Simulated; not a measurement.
Input:

```yaml
crystal:
  periodic: [false, false, false]
  atoms:
    - { symbol: Ga, position_ang: [-0.150975, -0.17868, -0.13061] }
    - { symbol: H, position_ang: [-0.082461, 0.471991, 1.473428] }
    - { symbol: C, position_ang: [1.55259, 0.282131, -1.045982] }
    - { symbol: H, position_ang: [1.746886, -0.506254, -1.803337] }
    - { symbol: H, position_ang: [1.348226, 1.212846, -1.617651] }
    - { symbol: C, position_ang: [2.75472, 0.464543, -0.1153] }
    - { symbol: H, position_ang: [2.981721, -0.458519, 0.457478] }
    - { symbol: H, position_ang: [3.67309, 0.726984, -0.68294] }
    - { symbol: H, position_ang: [2.585017, 1.272948, 0.625231] }
    - { symbol: H, position_ang: [-1.676891, -0.324379, -0.438966] }
    - { symbol: Si, position_ang: [0.316591, -2.519717, 1.036411] }
    - { symbol: H, position_ang: [0.179939, -3.358441, -0.212298] }
    - { symbol: H, position_ang: [1.708472, -2.739665, 1.571861] }
    - { symbol: H, position_ang: [-0.671492, -3.052154, 2.04192] }
    - { symbol: H, position_ang: [0.10067, -0.679534, 1.495155] }
basis:
  gaussian: { orbitals: def2-SVP }
hamiltonian:
  xc: pbe
md:
  timestep: 0.5
  n_steps: 200
  ensemble: nve
  temperature: 100.0
  initial_velocities: maxwell_boltzmann
  seed: 7479
```

Command:

```bash
$ dft run input.yaml --threads 4 --pin off --max-ram 5120MiB --backend cpu --events-out ev --progress --plain --runs-dir out
```

Hardware: 4 threads of AMD EPYC 9B14 (Zen 4) (shared host).

Q: Roughly how long does this run take, and how much memory?

A: 3.6 min, with a peak of 0.22 GiB, for 201 ionic steps.
